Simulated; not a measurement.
Reactions of C₆H₁₄O (`CCOC(C)(C)C`).

Gas-phase electronic energies from the program, PBE0-D4/def2-TZVP geometries. CBS: MP2 limit from def2 TZ/QZ plus the TZ coupled-cluster correction, frozen cores. This one scheme is used for every species, atoms too. For atomizations the MP2-based limit and the directly extrapolated one differ by several kJ/mol either way, and by 10 to 25 for some Ge, Se and Sn compounds, so smaller differences from it don't rank the levels. DFT in def2-TZVPP. Open shells (•) are unrestricted, without spin–orbit coupling. Spin–orbit coupling would lower the free atoms: a little for C, O. Elements past krypton have def2 core potentials. For Ge, I outer-core shells are correlated without core-valence functions, so the limit isn't a true one: a few kJ/mol of doubt a bond, and 10 to 20 or more in all where bonds break to atoms. Scalar relativity is left out up to krypton. One conformer a species, not always the lowest.

```json
{"reaction": "`CCOC(C)(C)C` → 6 C• + 14 H• + O•", "r2SCAN-D4 (kJ/mol)": "8327"}
{"reaction": "`CCOC(C)(C)C` → `COC(C)(C)C` + `[CH2]` (triplet)", "r2SCAN-D4 (kJ/mol)": "425"}
{"reaction": "`CCOC(C)(C)C` → `CCO` + `C=C(C)C`", "r2SCAN-D4 (kJ/mol)": "80"}
{"reaction": "`CCOC(C)(C)C` + `O=CCC=O` → `CC(C)(C)C(=O)CC=O` + `CCO`", "r2SCAN-D4 (kJ/mol)": "-52"}
{"reaction": "`CCOC(C)(C)C` + `[OH][GeH2][I]` → `C[O][GeH2][I]` + `COC(C)(C)C`", "r2SCAN-D4 (kJ/mol)": "75"}
{"reaction": "`CCOC(C)(C)C` → `CCC(C)(O)CC`", "r2SCAN-D4 (kJ/mol)": "-29"}
{"reaction": "`CCOC(C)(C)C` → `CCCOCCC`", "r2SCAN-D4 (kJ/mol)": "26"}
{"reaction": "`CCOC(C)(C)C` + H₂ → `COC(C)(C)C` + CH₄", "r2SCAN-D4 (kJ/mol)": "-56"}
{"reaction": "`CCOC(C)(C)C` → `CCCC(O)CC`", "r2SCAN-D4 (kJ/mol)": "-18"}
```

**Question.** Give the CCSD(T)/CBS values in the same order. (Best estimate.)

**Answer.** Computed: 8312, 448, 76, -55, 75, -35, 26, -55, -21 kJ/mol.

Largest T1 diagnostic: 0.016, for `O=CCC=O`.

Wall-clock times of runs on species here (2 to 21 atoms): PBE0-D4/def2-TZVPP single point (14 runs), 0.05 to 9 s each on 2 to 4 threads, plus one NVIDIA H100 GPU for 6 of the runs; PBE0-D4/def2-TZVP vibrational analysis (8 runs), 0.15 s to 6.6 min each on 2 to 4 threads. They ran on various AMD EPYC and Arm Neoverse processors (where recorded). Some hosts and some GPUs were shared, so the times are rough. The program was a development build.
